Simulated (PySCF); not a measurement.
**One molecule, a ladder of functionals, a line**

Molecule: SMILES FC[CH2][GeH3], C₂H₇FGe.

Molfile (atoms numbered from 1):
```
C2H7FGe
     RDKit          3D

 11 10  0  0  0  0  0  0  0  0999 V2000
   -1.2154    1.4193    0.4317 F   0  0  0  0  0  0  0  0  0  0  0  0
   -1.4639    0.0746    0.5977 C   0  0  0  0  0  0  0  0  0  0  0  0
   -0.3889   -0.7481   -0.0716 C   0  0  0  0  0  0  0  0  0  0  0  0
    1.4311   -0.2022    0.4414 Ge  0  0  0  0  0  4  0  0  0  0  0  0
   -2.4615   -0.1388    0.1750 H   0  0  0  0  0  0  0  0  0  0  0  0
   -1.5000   -0.1337    1.6816 H   0  0  0  0  0  0  0  0  0  0  0  0
   -0.4716   -0.6809   -1.1683 H   0  0  0  0  0  0  0  0  0  0  0  0
   -0.5175   -1.8090    0.1972 H   0  0  0  0  0  0  0  0  0  0  0  0
    1.5019   -0.0467    1.9733 H   0  0  0  0  0  0  0  0  0  0  0  0
    2.4208   -1.3011    0.0045 H   0  0  0  0  0  0  0  0  0  0  0  0
    1.8317    1.1225   -0.2260 H   0  0  0  0  0  0  0  0  0  0  0  0
  1  2  1  0
  2  3  1  0
  3  4  1  0
  2  5  1  0
  2  6  1  0
  3  7  1  0
  3  8  1  0
  4  9  1  0
  4 10  1  0
  4 11  1  0
M  END
```

GIAO shieldings (ppm, equivalent atoms averaged) in PySCF on the PBE0-D3(BJ)/def2-SVP geometry, basis pcSseg-2, gas phase, non-relativistic:

```csv
functional,exact exchange (%),σ(F1),σ(C2),σ(C3),σ(Ge4)
BLYP,0,387.7,84.6,155.4,1478.3
BP86,0,391.5,90.0,161.1,1496.5
PBE,0,390.0,89.9,161.4,1507.8
PBE0,25,405.2,98.2,168.5,1558.2
mPW1PW91,25,405.5,97.7,167.7,1550.2
BHandHLYP,50,415.8,100.7,169.2,1582.1
HF,100,435.0,114.6,179.7,1678.1
```

Question: Fit each shielding as a line in the percentage of exact exchange.

Answer: σ(F1) = 391.3 + 0.46 x (rms 2.2 ppm); σ(C2) = 89.1 + 0.26 x (rms 2.2 ppm); σ(C3) = 160.4 + 0.20 x (rms 2.5 ppm); σ(Ge4) = 1498.3 + 1.82 x (rms 10.7 ppm). The functionals also differ in their semilocal parts, which the line can't hold; Hartree–Fock has no correlation at all.

Question: What does the line predict for B3LYP (20 %), and what does the run give?

Answer: σ(F1): 400.5 predicted, 400.8 computed; σ(C2): 94.3 predicted, 91.7 computed; σ(C3): 164.4 predicted, 161.7 computed; σ(Ge4): 1534.7 predicted, 1520.7 computed ppm.

Time and hardware: 8 timed runs behind this (inputs of 11 atoms) took 27 to 60 s of wall time each (median 46 s), on one thread of Arm Neoverse V1. Among them: HF/pcSseg-2 NMR shielding, 27 s; BHandHLYP/pcSseg-2 NMR shielding, 38 s; B3LYP/pcSseg-2 NMR shielding, 45 s; BP86/pcSseg-2 NMR shielding, 47 s; BLYP/pcSseg-2 NMR shielding, 49 s; PBE/pcSseg-2 NMR shielding, 60 s. The times give a sense of scale, and aren't a controlled comparison. The hosts were shared, so the times are rough.
